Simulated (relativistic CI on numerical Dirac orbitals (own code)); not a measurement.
Electric-dipole transitions in No XXI

Method of calculation: Dirac-Coulomb-Breit CI, KLI orbitals optimised for each configuration, QED by a radiative potential, unscaled Slater integrals (own radial code, finite nucleus).

Configuration list (outside the closed core [Xe] 4f14): 5d10.5f2.6s2, 5d10.5f3.6s, 5d10.5f.6s2.6p, 5d10.5f2.6s.6p, 5d10.5f.6s.6p2, 5d10.5f2.6s.6d, 5d10.5f.6s2.5g, 5d9.5f3.6s2, 5d10.5f.6s2.6d, 5d10.6s2.6p.6d, 5d10.5f3.6d, 5d10.6s2.6p2, 5d10.6s.6p3, 5d10.6s.6p2.6d, 5d10.6s2.6d2, 5d10.6s.6p.6d2, 5d10.6s.6d3. Double excitations out of closed p, d and f shells are left out; levels of such configurations are missing from the list, as are those of other unlisted configurations, and high levels can miss mixing partners.

| λ vac (nm) | Lower | Upper | A (s⁻¹) | E lower (cm⁻¹) | E upper (cm⁻¹) |
| --- | --- | --- | --- | --- | --- |
| 16.497 | 5d10.5f2.6s2 3H_4 [1] | 5d10.5f2.6s.6p 3H°_5 [198] | 8.19e+09 | 0 | 606180 |
| 16.539 | 5d10.5f2.6s2 3H_4 [1] | 5d10.5f2.6s.6p 5D°_4 [196] | 1.79e+10 | 0 | 604620 |
| 16.572 | 5d10.5f2.6s2 3H_4 [1] | 5d10.5f2.6s.6p 3G°_3 [195] | 3.58e+10 | 0 | 603415 |
| 16.699 | 5d10.5f2.6s2 3F_2 [2] | 5d10.5f2.6s.6p 3D°_1 [200] | 6.84e+10 | 12182 | 611037 |
| 16.700 | 5d10.5f2.6s2 3H_4 [1] | 5d10.5f2.6s.6p 3H°_4 [191] | 3.70e+10 | 0 | 598804 |
| 16.743 | 5d10.5f2.6s2 3F_2 [2] | 5d10.5f2.6s.6p 3F°_2 [199] | 1.09e+11 | 12182 | 609458 |
| 16.766 | 5d10.5f2.6s2 3H_4 [1] | 5d10.5f2.6s.6p 3I°_5 [189] | 1.22e+11 | 0 | 596437 |
| 16.784 | 5d10.5f2.6s2 3H_4 [1] | 5d10.5f2.6s.6p 3G°_3 [188] | 1.85e+10 | 0 | 595821 |
| 16.892 | 5d10.5f2.6s2 3H_4 [1] | 5d10.5f2.6s.6p 3G°_5 [185] | 8.66e+09 | 0 | 592007 |
| 16.914 | 5d10.5f2.6s2 3F_2 [2] | 5d10.5f2.6s.6p 3G°_3 [195] | 4.48e+10 | 12182 | 603415 |
| 16.971 | 5d10.5f2.6s2 3F_2 [2] | 5d10.5f2.6s.6p 3P°_1 [193] | 3.88e+10 | 12182 | 601408 |
| 17.087 | 5d10.5f2.6s2 3H_4 [1] | 5d10.5f2.6s.6p 5F°_4 [180] | 5.27e+10 | 0 | 585240 |
| 17.162 | 5d10.5f2.6s2 3H_4 [1] | 5d10.5f2.6s.6p 5G°_3 [178] | 2.66e+10 | 0 | 582692 |
| 17.279 | 5d10.5f2.6s2 3H_4 [1] | 5d10.5f2.6s.6p 5G°_4 [176] | 1.75e+10 | 0 | 578732 |
| 17.297 | 5d10.5f2.6s2 3H_5 [3] | 5d10.5f2.6s.6p 3H°_5 [198] | 1.88e+10 | 28035 | 606180 |
| 17.501 | 5d10.5f2.6s2 3F_2 [2] | 5d10.5f2.6s.6p 3D°_1 [179] | 2.74e+10 | 12182 | 583580 |
| 17.528 | 5d10.5f2.6s2 3F_2 [2] | 5d10.5f2.6s.6p 5G°_3 [178] | 1.48e+10 | 12182 | 582692 |
| 17.682 | 5d10.5f2.6s2 3H_4 [1] | 5d10.5f2.6s.6p 3F°_4 [170] | 1.16e+10 | 0 | 565552 |
| 35.229 | 5d10.5f.6s2.6p 3D_3 [23] | 5d10.5f.6s.6p2 3F°_4 [152] | 5.65e+09 | 157780 | 441634 |
| 35.343 | 5d10.5f.6s2.6p 3G_3 [14] | 5d10.5f.6s.6p2 5G°_2 [149] | 7.47e+09 | 122040 | 404982 |

Terms are leading LS components. Brackets give the number of a level in order of energy, since labels repeat. The list gives strong lines, with weight on those to low levels, without lines whose two gauges differ by over a factor of 2.5, among the lowest 200 of 1559 levels, so that lines to higher ones, which can be the strongest, are missing. Levels whose partners in the same complex of configurations lie outside the list can be far off, and so can their lines. Rates are taken at the computed energies, electric ones in the length gauge.

At this charge transitions that keep the count of f electrons are usually good to a few per cent. Terms inside the open d or f shell come out 10 to 20 % too wide with unscaled integrals. Levels that differ in their count of f electrons can be misplaced by several ten thousand cm⁻¹, since the correlation energy of f electrons is missing or only estimated; rates across such gaps can be off by orders of magnitude.

LS names give the leading component of a level, which can be under half, so a name can repeat, a term be missing and a line seem to break the LS rules.

Time and hardware: the calculation behind this took 2.4 s of wall time on one thread of Arm Neoverse V1. The host was shared, so the time is rough.
